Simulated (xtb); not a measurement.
H$_{3}$Ge (SMILES [GeH3]), doublet, geometry from GFN2-xTB, atoms displaced at random by about 0.06 Å a coordinate; GFN2-xTB run with xtb.

Starting point, a job that works:

Input for xtb:
```
$ xtb mol.xyz --gfn 2 --chrg 0 --uhf 1 --opt --json

# file mol.xyz
4

Ge    -0.00673880    -0.00692911     0.02097915
H     -0.80333977    -1.10872826    -0.60810048
H     -0.64496180     1.24546652    -0.53450329
H      1.37349835    -0.21136968    -0.66397989
```

It converges to -3.38989 Eh.

Edit:
```diff
-$ xtb mol.xyz --gfn 2 --chrg 0 --uhf 1 --opt --json
+$ xtb mol.xyz --gfn 3 --chrg 0 --uhf 1 --opt --json
```

Q: What happens when this is run?

A: --gfn 3 names no method. The program accepts it and gives the same energy as the correct input, -3.38989 Eh, so here the slip does no harm.

Edit:
```diff
-$ xtb mol.xyz --gfn 2 --chrg 0 --uhf 1 --opt --json
+$ xtb mol.xyz --gfn 2 --chrg 0 --uhf 1 --opt --charge=0 --json
```

Q: What happens when this is run?

A: An option is misspelt. The program ignores the option; the run is otherwise unchanged.

Edit:
```diff
-$ xtb mol.xyz --gfn 2 --chrg 0 --uhf 1 --opt --json
+$ xtb mol.xyz --gfn 2 --chrg 0 --uhf 1 --opt --cycles 2 --json
```

Q: What does the program do after this edit?

A: --cycles 2 stops the optimiser early. The run doesn't converge: `*** FAILED TO CONVERGE GEOMETRY OPTIMIZATION IN 2 ITERATIONS ***`.
